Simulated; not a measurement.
## One arrangement of a pair

The pair of Li⁺ (SMILES [Li+], atom 1) and C$_{2}$H$_{6}$O (SMILES COC, atoms 2–10), both closed shells, in one local arrangement (a lower one may exist), relaxed at PBE0-D4/def2-TZVP:

```
10
angstrom
Li -0.1041 -0.2799 -2.2286
C -1.0825 0.4052 0.2990
O 0.0513 0.1384 1.0506
C 1.1101 -0.3310 0.2890
H -0.8947 1.2070 -0.4472
H -1.8734 0.7666 0.9545
H -1.4683 -0.5133 -0.1929
H 1.4381 0.4238 -0.4578
H 1.9641 -0.5220 0.9370
H 0.8594 -1.2948 -0.2036
```

Program: an electronic-structure code. Basis: def2-TZVPPD, with def2-QZVPPD for the basis limit. Cores are frozen in the correlated methods. The outer core shell of Li, Na, Mg and K is correlated. B3LYP uses VWN-RPA correlation. Extrapolation: Hartree–Fock as exp(−7.88 √X), correlation as X^−2.97. Interaction energies count from these two fragments, frozen as in the pair, with the counterpoise correction; negative means bound.

Task: What is the interaction energy by CCSD(T) at an estimated basis limit (MP2 extrapolated from triple and quadruple zeta, plus CCSD(T) − MP2 in triple zeta)? (An estimate is asked for; the value comes from the calculation.)

Result: By the calculation: -9.26 kcal/mol. Hartree–Fock alone gives -7.62 kcal/mol at the basis limit. It counts from the two fragments frozen as in the pair.

The same quantity by other methods in triple zeta, and each one's difference from that estimate:
```json
{"method": "PBE-D4", "E_int (kcal/mol)": "-13.27", "difference": "-4.01"}
{"method": "revPBE-D4", "E_int (kcal/mol)": "-15.56", "difference": "-6.30"}
{"method": "BLYP-D4", "E_int (kcal/mol)": "-14.60", "difference": "-5.34"}
{"method": "r2SCAN-D4", "E_int (kcal/mol)": "-10.37", "difference": "-1.11"}
{"method": "B97M-V", "E_int (kcal/mol)": "-10.35", "difference": "-1.09"}
{"method": "PBE0-D4", "E_int (kcal/mol)": "-11.95", "difference": "-2.69"}
{"method": "B3LYP-D4", "E_int (kcal/mol)": "-13.01", "difference": "-3.75"}
{"method": "HSE06-D4", "E_int (kcal/mol)": "-11.89", "difference": "-2.63"}
{"method": "wB97X-V", "E_int (kcal/mol)": "-9.78", "difference": "-0.52"}
{"method": "wB97M-V", "E_int (kcal/mol)": "-10.25", "difference": "-1.00"}
{"method": "B2PLYP", "E_int (kcal/mol)": "-9.73", "difference": "-0.47"}
{"method": "HF", "E_int (kcal/mol)": "-7.39", "difference": "1.87"}
{"method": "MP2", "E_int (kcal/mol)": "-8.86", "difference": "0.40"}
{"method": "CCSD", "E_int (kcal/mol)": "-8.53", "difference": "0.73"}
{"method": "CCSD(T)", "E_int (kcal/mol)": "-8.87", "difference": "0.39"}
```
Differences are method less estimate.

Energy to bend the free fragments (PBE0-D4 minima) into their shapes in the pair, CCSD(T)/def2-TZVPPD: C$_{2}$H$_{6}$O 1.18 kcal/mol. This must be added to the interaction energy to get the binding energy from relaxed fragments.

Basis-set superposition shift (counterpoise-corrected less uncorrected): CCSD(T) 0.23; MP2 0.21; HF 0.02; PBE0-D4 0.04; wB97M-V 0.06 kcal/mol.

The T1 diagnostic stays at or below 0.011.

For scale, one of the runs: CCSD(T)/def2-TZVPPD, 238 basis functions, launched by `dft run in.yaml --threads 4 --pin off --events-out ev --progress --plain --max-ram 9574MiB`. Hardware: 4 CPU threads of an AMD EPYC 9R45, shared host. Wall time 18 s; peak host memory 4.8 GiB.
